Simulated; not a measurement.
All-electron atom: Ta4+ in [Kr] 4d10 4f14 5s2 5p4 5d3 (not the ground configuration).

All-electron calculation, scalar-relativistic Kohn-Sham, exchange-only B88, spin-polarised, spherical densities, point nucleus; open shells are filled with parallel spins first (spin-orbit coupling, left out, can overturn this in heavy ions). Program: a radial shooting solver on a logarithmic mesh with Libxc functionals.

Energy parts (hartree):
part                   energy
total             -15595.9716
kinetic            17143.2861
electron-nucleus  -38407.4302
Hartree             5979.0601
exchange            -310.8875

Orbitals (lengths in bohr, moments of r in powers of bohr; r(max) is where P^2 peaks):
1s up: occ. 1; eigenvalue (hartree) -2477.926; <r^2> 0.0004785; <r> 0.01866; r(max) 0.01167; <r^4> 6.198e-07
1s down: occ. 1; eigenvalue (hartree) -2477.919; <r^2> 0.0004785; <r> 0.01866; r(max) 0.01167; <r^4> 6.198e-07
2s up: occ. 1; eigenvalue (hartree) -427.1711; <r^2> 0.007372; <r> 0.07894; r(max) 0.06684; <r^4> 0.00009376
2s down: occ. 1; eigenvalue (hartree) -427.1608; <r^2> 0.007372; <r> 0.07894; r(max) 0.06684; <r^4> 0.00009376
2p up: occ. 3; eigenvalue (hartree) -374.5486; <r^2> 0.006082; <r> 0.07056; r(max) 0.05476; <r^4> 0.00007323
2p down: occ. 3; eigenvalue (hartree) -374.5373; <r^2> 0.006082; <r> 0.07056; r(max) 0.05476; <r^4> 0.00007323
3s up: occ. 1; eigenvalue (hartree) -99.16702; <r^2> 0.04794; <r> 0.2048; r(max) 0.1886; <r^4> 0.003462
3s down: occ. 1; eigenvalue (hartree) -99.16193; <r^2> 0.04794; <r> 0.2048; r(max) 0.1886; <r^4> 0.003462
3p up: occ. 3; eigenvalue (hartree) -83.51921; <r^2> 0.04865; <r> 0.2049; r(max) 0.1865; <r^4> 0.003713
3p down: occ. 3; eigenvalue (hartree) -83.51307; <r^2> 0.04865; <r> 0.2049; r(max) 0.1865; <r^4> 0.003712
3d up: occ. 5; eigenvalue (hartree) -65.26845; <r^2> 0.04037; <r> 0.1856; r(max) 0.1519; <r^4> 0.002874
3d down: occ. 5; eigenvalue (hartree) -65.25983; <r^2> 0.04037; <r> 0.1856; r(max) 0.1519; <r^4> 0.002874
4s up: occ. 1; eigenvalue (hartree) -21.58457; <r^2> 0.2377; <r> 0.4588; r(max) 0.4288; <r^4> 0.08208
4s down: occ. 1; eigenvalue (hartree) -21.57073; <r^2> 0.2376; <r> 0.4588; r(max) 0.4288; <r^4> 0.08196
4p up: occ. 3; eigenvalue (hartree) -16.45363; <r^2> 0.2708; <r> 0.4879; r(max) 0.4495; <r^4> 0.1096
4p down: occ. 3; eigenvalue (hartree) -16.43924; <r^2> 0.2705; <r> 0.4877; r(max) 0.4496; <r^4> 0.1091
4d up: occ. 5; eigenvalue (hartree) -9.88938; <r^2> 0.3178; <r> 0.5235; r(max) 0.4614; <r^4> 0.1637
4d down: occ. 5; eigenvalue (hartree) -9.87048; <r^2> 0.3164; <r> 0.5225; r(max) 0.4615; <r^4> 0.1616
5s up: occ. 1; eigenvalue (hartree) -4.40744; <r^2> 1.321; <r> 1.086; r(max) 0.9853; <r^4> 2.535
5s down: occ. 1; eigenvalue (hartree) -4.25378; <r^2> 1.298; <r> 1.076; r(max) 0.9770; <r^4> 2.454
5p up: occ. 3; eigenvalue (hartree) -3.13481; <r^2> 1.758; <r> 1.249; r(max) 1.112; <r^4> 4.604
5p down: occ. 1; eigenvalue (hartree) -2.95588; <r^2> 1.738; <r> 1.241; r(max) 1.101; <r^4> 4.540
4f up: occ. 7; eigenvalue (hartree) -2.63248; <r^2> 0.5079; <r> 0.6348; r(max) 0.4414; <r^4> 0.6090
4f down: occ. 7; eigenvalue (hartree) -2.59018; <r^2> 0.4857; <r> 0.6232; r(max) 0.4405; <r^4> 0.5442
5d up: occ. 3; eigenvalue (hartree) -1.64321; <r^2> 3.197; <r> 1.674; r(max) 1.425; <r^4> 16.16
5d down: occ. 0; eigenvalue (hartree) -1.45613; <r^2> 3.360; <r> 1.709; r(max) 1.423; <r^4> 18.45

The highest occupied level is 5d up at -44.714 eV. The density falls to 0.001 e/bohr^3 at r = 3.26 bohr.

The run behind this took 0.33 s on one thread (processor not recorded).
